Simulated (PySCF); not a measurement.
## A computed series MH4

Computed with PySCF 2.14.0, PBE0, def2-SVP on the ligands, density fitting, scalar-relativistic core potentials, no spin-orbit coupling, vacuum. Each member is relaxed from one template within its symmetry. Distances are means of the shortest metal–ligand contacts, charges and spins Mulliken's; removal energies are rigid, with the ligand's formal charge and no counterpoise, so too large; for an anion taken off a cation in vacuum most of it is the attraction of opposite charges, and multiply charged cations can part far more cheaply with an electron moved from ligand to metal. lcecp potentials hold a fixed number of 4f electrons in the core, out of states, spins and gaps.

```json
{"metal": "Ce", "basis on the metal": "lcecp-2-SVP with ECP46", "point group": "Td", "M–H (Å)": "1.975", "charge on M (e)": "1.14", "removal of one H (eV)": "10.53", "strongest infrared band, degenerate modes summed (cm⁻¹)": "1604", "unstable modes (below −25 cm⁻¹)": "0"}
{"metal": "Ce", "basis on the metal": "def2-SVP with ECP28", "point group": "Td", "M–H (Å)": "1.972", "charge on M (e)": "1.00", "removal of one H (eV)": "9.89", "strongest infrared band, degenerate modes summed (cm⁻¹)": "1448", "unstable modes (below −25 cm⁻¹)": "0"}
{"metal": "Pr", "basis on the metal": "lcecp-2-SVP with ECP47", "point group": "Td", "M–H (Å)": "1.968", "charge on M (e)": "0.87", "removal of one H (eV)": "10.61", "strongest infrared band, degenerate modes summed (cm⁻¹)": "1598", "unstable modes (below −25 cm⁻¹)": "0"}
{"metal": "Nd", "basis on the metal": "lcecp-2-SVP with ECP48", "point group": "Td", "M–H (Å)": "1.950", "charge on M (e)": "1.00", "removal of one H (eV)": "10.67", "strongest infrared band, degenerate modes summed (cm⁻¹)": "1623", "unstable modes (below −25 cm⁻¹)": "0"}
{"metal": "Tb", "basis on the metal": "lcecp-2-SVP with ECP53", "point group": "Td", "M–H (Å)": "1.892", "charge on M (e)": "0.90", "removal of one H (eV)": "10.97", "strongest infrared band, degenerate modes summed (cm⁻¹)": "1668", "unstable modes (below −25 cm⁻¹)": "0"}
{"metal": "Hf", "basis on the metal": "def2-SVP with ECP60", "point group": "Td", "M–H (Å)": "1.844", "charge on M (e)": "1.17", "removal of one H (eV)": "11.20", "strongest infrared band, degenerate modes summed (cm⁻¹)": "1737", "unstable modes (below −25 cm⁻¹)": "0"}
{"metal": "Pb", "basis on the metal": "def2-SVP with ECP60", "point group": "Td", "M–H (Å)": "1.757", "charge on M (e)": "0.22", "removal of one H (eV)": "11.79", "strongest infrared band, degenerate modes summed (cm⁻¹)": "1873", "unstable modes (below −25 cm⁻¹)": "0"}
{"metal": "Th", "basis on the metal": "Stuttgart RSC 1997 with ECP60", "point group": "Td", "M–H (Å)": "2.062", "charge on M (e)": "0.63", "removal of one H (eV)": "10.22", "strongest infrared band, degenerate modes summed (cm⁻¹)": "1486", "unstable modes (below −25 cm⁻¹)": "0"}
```

Task: A further member has point group Td, M–H (Å) 1.889, charge on M (e) 0.67, removal of one H (eV) 11.02, strongest infrared band, degenerate modes summed (cm⁻¹) 1668, unstable modes (below −25 cm⁻¹) 0. Which metal is it?

Result: Dy, lcecp-2-SVP with ECP54. Other answers can fit too; this one was computed.

From Ce to Dy the M–H distance shrinks by 0.09 Å, the lanthanide contraction, and the energy to remove one H rises by 0.50 eV.

One start shape was tried for each, so a minimum needn't be the lowest isomer. Oxidation states forced by the potential, rare, strongly oxidising or of another configuration in reality: PrH4, NdH4, TbH4, DyH4.

Run times: 36 timed runs behind this (inputs of 5 atoms) took 0.2 to 15 s of wall time each (median 3 s), on 2 threads of various AMD EPYC, Arm Neoverse and Intel Xeon processors. The hosts were shared with other jobs, which can slow a run.
